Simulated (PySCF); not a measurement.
A species of formula C5H16N2Si2 has this rotational fingerprint, computed with PBE0/pcSseg-1 in PySCF (dipole) on a GFN2-xTB geometry, gas phase:

- Rotational constants: A = 1599, B = 828.0, C = 600.6 MHz
- Dipole components: |μa| = 0.36 D, |μb| = 0.27 D, |μc| = 0.25 D
- Inertial defect: -84.91 u·Å²
- κ: -0.54

Question: Which structure is it? (One computed conformer of each.)
A. `[CH3:1][N:2]([CH3:3])[Si@@H:4]1[CH2:5][CH2:6][CH2:7][Si@H:8]1[NH2:9]` with C1–N2–Si4–C5 163°, C7–Si8–N9–H -53° and 169°, N2–Si4–C5–C6 -147°, Si4–C5–C6–C7 55°, C5–C6–C7–Si8 -50°, C6–C7–Si8–N9 -90°
B. `[CH3:1][CH2:2][C:3]([CH3:4])([CH3:5])[N:6]1[SiH2:7][NH:8][SiH2:9]1` with C1–C2–C3–C4 -178°, C2–C3–N6–Si7 49°
C. `[CH3:1][CH2:2][C:3]([CH3:4])([CH3:5])[SiH:6]1[NH:7][SiH2:8][NH:9]1` with C1–C2–C3–C4 67°, C2–C3–Si6–N7 86°
D. `[CH3:1][CH2:2][CH2:3][N:4]1[SiH2:5][CH2:6][NH:7][Si@H:8]1[CH3:9]` with C1–C2–C3–N4 -179°, C2–C3–N4–Si5 88°, C3–N4–Si5–C6 180°, N4–Si5–C6–N7 -8°, Si5–C6–N7–Si8 23°, C6–N7–Si8–C9 -145°

Answer: D. It is CCCN1[SiH2]CN[Si@H]1C, an asymmetric top, point group C1. The candidates at the same level (rigid rotor, commonest isotopes):

| SMILES | A (MHz) | B (MHz) | C (MHz) | μa (D) | μb (D) | μc (D) | Δ (u·Å²) | point group | rotor |
| --- | --- | --- | --- | --- | --- | --- | --- | --- | --- |
| CN(C)[Si@@H]1CCC[Si@H]1N | 1723 | 835.3 | 638.9 | 0.08 | 0.83 | 0.07 | -107.18 | C1 | asymmetric top |
| CCC(C)(C)N1[SiH2]N[SiH2]1 | 1640 | 930.5 | 830.8 | 0.01 | 0.12 | 0.08 | -242.96 | C1 | asymmetric top |
| CCC(C)(C)[SiH]1N[SiH2]N1 | 1972 | 804.8 | 697.1 | 0.27 | 0.03 | 0.15 | -159.37 | C1 | asymmetric top |
| CCCN1[SiH2]CN[Si@H]1C | 1599 | 828.0 | 600.6 | 0.36 | 0.27 | 0.25 | -84.91 | C1 | asymmetric top |

`CCC(C)(C)[SiH]1N[SiH2]N1` has A 23 % too high; `CCC(C)(C)N1[SiH2]N[SiH2]1` has C 38 % too high; `CN(C)[Si@@H]1CCC[Si@H]1N` has A 8 % too high. No structure here is proved a minimum.

Cost: 4 timed runs behind this (PBE0/pcSseg-1 NMR shielding; inputs of 25 atoms) needed 43 to 70 s of wall time each, on one thread of Arm Neoverse V1 (where recorded). Some hosts were shared with other jobs.
